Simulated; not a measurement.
Values are calculated unless marked as measured or tabulated.
Isoelectronic series with 2 electrons, all held in the configuration [He], which need not be the ground one along the series. Level of theory: Dirac Kohn-Sham, PBE, spin-unpolarised, spherical densities, point nucleus (a radial shooting solver on a logarithmic mesh with Libxc functionals). Total energies (hartree) and mean radii <r> (bohr):

ion     E (hartree)     1s1/2
He         -2.89307    0.9458
Ne8+      -93.91472    0.1561
Ar16+    -314.03139   0.08477
Se32+   -1152.37823   0.04373
Mo40+   -1779.98184   0.03492
Sn48+   -2555.99035   0.02887
Ce56+    -3490.5816   0.02443
Dy64+    -4597.2928   0.02100
W72+     -5894.2358   0.01825
Pb80+    -7406.0490   0.01596
Th88+    -9167.1918   0.01401
Cf96+   -11227.9039   0.01230
Sg104+  -13666.0431   0.01075
Fl112+  -16613.9993  0.009306

Estimate the row of Fe24+.

Answer. E (hartree) -665.57645; 1s1/2 0.05791.

Timing: 15 timed runs behind this took 0.02 s of wall time each, on one thread (processor not recorded).
